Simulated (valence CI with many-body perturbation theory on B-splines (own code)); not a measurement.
## Energy levels of Ts XXXVI

Computed by configuration interaction combined with many-body perturbation theory (CI+MBPT): four valence electrons over a frozen Dirac-Fock core [Xe] 4f14 5d10, radial functions for each j: 7 s, 7 p, 7 d, 7 f, 4 g, 2 h, with the one-electron correlation potential Σ1 (screened to all orders), the two-electron term Σ2, the three-electron term Σ3, Breit, model QED; selected single and double excitations, second order for the rest, scaled by the run's own slope (own B-spline code, finite nucleus).

No measured spectrum was set against this ion. As an estimate, large intervals hold to a few tenths of a per cent, small ones and those within an open d or f shell to about a per cent. The start configuration was taken from a lighter ion of the sequence.

Levels 91 to 135 of 195, with energies above the lowest level, (5f5/2^4) J=4. "Leading %" is the weight of the configuration and term that name the level; weights of strongly mixed levels are sums over their largest components and can fall short. In the jj column 3d3/2^4 stands for four electrons in 3d with j = 3/2.

```
No.  Configuration  Term   J  E (cm⁻¹)  Leading %               Leading jj  Second component
 91            5f4    3F   3    301020         40     5f5/2 5f7/2^3 (98 %)       36 % 5f4 3D
 92         5f3.6s   5D°   2    303830         42  5f5/2^2 5f7/2 6s (99 %)   28 % 5f3.6s 3F°
 93         5f3.6s   3L°   7    304280         53  5f5/2^2 5f7/2 6s (99 %)   30 % 5f3.6s 1K°
 94            5f4    3F   2    304670         39     5f5/2 5f7/2^3 (73 %)       36 % 5f4 3P
 95         5f3.6s   5D°   1    306540         38  5f5/2^2 5f7/2 6s (99 %)   24 % 5f3.6s 1P°
 96            5f4    3H   6    308730         69     5f5/2 5f7/2^3 (55 %)       19 % 5f4 1I
 97            5f4    1G   4    309170         29   5f5/2^2 5f7/2^2 (65 %)       28 % 5f4 3F
 98         5f3.6s   3H°   6    309560         42  5f5/2^2 5f7/2 6s (96 %)   20 % 5f3.6s 3I°
 99         5f3.6s   3H°   5    310420         35  5f5/2^2 5f7/2 6s (96 %)   34 % 5f3.6s 3I°
100         5f3.6s   3G°   3    312360         47  5f5/2^2 5f7/2 6s (99 %)   23 % 5f3.6s 5D°
101            5f4    3I   7    313870         51     5f5/2 5f7/2^3 (98 %)       36 % 5f4 1K
102            5f4    3M  10    317510         55     5f5/2 5f7/2^3 (97 %)       45 % 5f4 1N
103         5f3.6s   1D°   2    318560         35  5f5/2^2 5f7/2 6s (92 %)   34 % 5f3.6s 3D°
104         5f3.6s   3D°   1    318710         65  5f5/2^2 5f7/2 6s (96 %)   22 % 5f3.6s 3P°
105            5f4    1G   4    319130         45     5f5/2 5f7/2^3 (90 %)       25 % 5f4 3F
106            5f4    3H   5    321530         34     5f5/2 5f7/2^3 (90 %)       25 % 5f4 3G
107            5f4    3G   3    322160         42     5f5/2 5f7/2^3 (93 %)       37 % 5f4 3F
108         5f3.6s   1H°   5    322570         29  5f5/2^2 5f7/2 6s (90 %)   20 % 5f3.6s 3G°
109            5f4    3H   6    325100         25     5f5/2 5f7/2^3 (93 %)       22 % 5f4 1I
110            5f4    1D   2    326140         52     5f5/2 5f7/2^3 (85 %)       26 % 5f4 3D
111            5f4    3G   5    327080         51     5f5/2 5f7/2^3 (91 %)       30 % 5f4 3H
112         5f3.6s   3H°   4    327430         44  5f5/2^2 5f7/2 6s (94 %)   30 % 5f3.6s 3G°
113            5f4    1I   6    328920         43     5f5/2 5f7/2^3 (88 %)       31 % 5f4 3H
114            5f4    1G   4    331740         35     5f5/2 5f7/2^3 (84 %)       27 % 5f4 3H
115            5f4    3F   3    332680         40     5f5/2 5f7/2^3 (95 %)       25 % 5f4 5D
116            5f4    3K   8    339720         49     5f5/2 5f7/2^3 (98 %)       45 % 5f4 1L
117            5f4    1D   2    343990         35   5f5/2^2 5f7/2^2 (64 %)       32 % 5f4 3P
118            5f4    3I   7    345910         57     5f5/2 5f7/2^3 (98 %)       29 % 5f4 3K
119            5f4    3H   4    351770         48     5f5/2 5f7/2^3 (76 %)       32 % 5f4 3F
120         5f3.6s   5I°   7    354740         58  5f5/2 5f7/2^2 6s (91 %)   16 % 5f3.6s 3K°
121            5f4    3D   1    357070         49     5f5/2 5f7/2^3 (93 %)       32 % 5f4 3P
122            5f4    3F   2    357380         48     5f5/2 5f7/2^3 (89 %)       34 % 5f4 3P
123         5f3.6s   5D°   4    359640         51  5f5/2^2 5f7/2 6s (73 %)   28 % 5f3.6s 3F°
124            5f4    1F   3    359660         52     5f5/2 5f7/2^3 (95 %)       23 % 5f4 3D
125            5f4    3G   5    359990         45     5f5/2 5f7/2^3 (92 %)       26 % 5f4 3H
126            5f4    3P   0    361020         69   5f5/2^2 5f7/2^2 (51 %)       28 % 5f4 1S
127         5f3.6s   3I°   6    363470         37  5f5/2 5f7/2^2 6s (95 %)   28 % 5f3.6s 5I°
128         5f3.6s   3H°   5    370480         42  5f5/2 5f7/2^2 6s (97 %)   34 % 5f3.6s 5F°
129         5f3.6s   5F°   4    373600         33  5f5/2 5f7/2^2 6s (94 %)   20 % 5f3.6s 1G°
130         5f3.6s   5I°   8    374300         50  5f5/2 5f7/2^2 6s (86 %)   32 % 5f3.6s 3L°
131         5f3.6s   3D°   3    375660         27  5f5/2^2 5f7/2 6s (83 %)   26 % 5f3.6s 3G°
132         5f3.6s   3H°   6    378450         44  5f5/2 5f7/2^2 6s (98 %)   30 % 5f3.6s 3I°
133         5f3.6s   5S°   2    378970         34  5f5/2 5f7/2^2 6s (95 %)   30 % 5f3.6s 3D°
134            5f4    3K   8    380030         48           5f7/2^4 (96 %)       20 % 5f4 5I
135         5f3.6s   3G°   3    381190         28  5f5/2 5f7/2^2 6s (93 %)   26 % 5f3.6s 3D°
```

Where two levels of one J and parity lie close, their mixing, g and order are uncertain.

The run behind this took 3.9 min of wall time on one thread of Intel Xeon at 2.3 GHz. The host was shared with other jobs.
